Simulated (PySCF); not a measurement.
Polarisability and C₆ of Es⁷¹⁺ (einsteinium, charge +71)

[Ar] 3d10, closed-shell 1S. Computed with PySCF 2.14 in an even-tempered Gaussian basis (17 s from 23 bohr⁻², ratio 2.5; 13 p from 30 bohr⁻², ratio 2.5; 7 d from 30 bohr⁻², ratio 2.5; 4 f from 120 bohr⁻², ratio 2.7; 3 g from 180 bohr⁻², ratio 2.7), with scalar relativity by spin-free X2C-1e. Coupled (time-dependent) response in atomic units; α is the mean over directions.

```tsv
method	mean α (bohr³)	C₆ (like pair)	S(−4)
UHF	0.0003342	2.065e-05	6.346e-09
PBE0	0.0003354	2.073e-05	6.419e-09
```

S(−4) is the Cauchy moment in α(ω) = α(0) + S(−4) ω² + …

α(iu) at PBE0:

```json
{"u (hartree)": "0", "α(iu) (bohr³)": "0.0003354"}
{"u (hartree)": "20.0", "α(iu) (bohr³)": "0.0003328"}
{"u (hartree)": "40.0", "α(iu) (bohr³)": "0.0003255"}
{"u (hartree)": "80.0", "α(iu) (bohr³)": "0.0002998"}
{"u (hartree)": "120", "α(iu) (bohr³)": "0.0002663"}
{"u (hartree)": "160", "α(iu) (bohr³)": "0.0002315"}
{"u (hartree)": "200", "α(iu) (bohr³)": "0.0001992"}
{"u (hartree)": "300", "α(iu) (bohr³)": "0.0001361"}
{"u (hartree)": "400", "α(iu) (bohr³)": "9.547e-05"}
{"u (hartree)": "600", "α(iu) (bohr³)": "5.250e-05"}
{"u (hartree)": "1000", "α(iu) (bohr³)": "2.221e-05"}
```

A single London oscillator, α(iu) = α/(1 + u²/ω²), gives C₆ = (3/4) ω α². Matching the computed C₆ needs ω = 4 × 2.073e-05 / (3 × 0.0003354²) = 246 hartree.

For an ion, C₆ is the dispersion term alone; charge-induced terms of lower order in 1/R come first.

Spin-orbit coupling, which splits the p, d and f shells strongly at this Z, is absent.
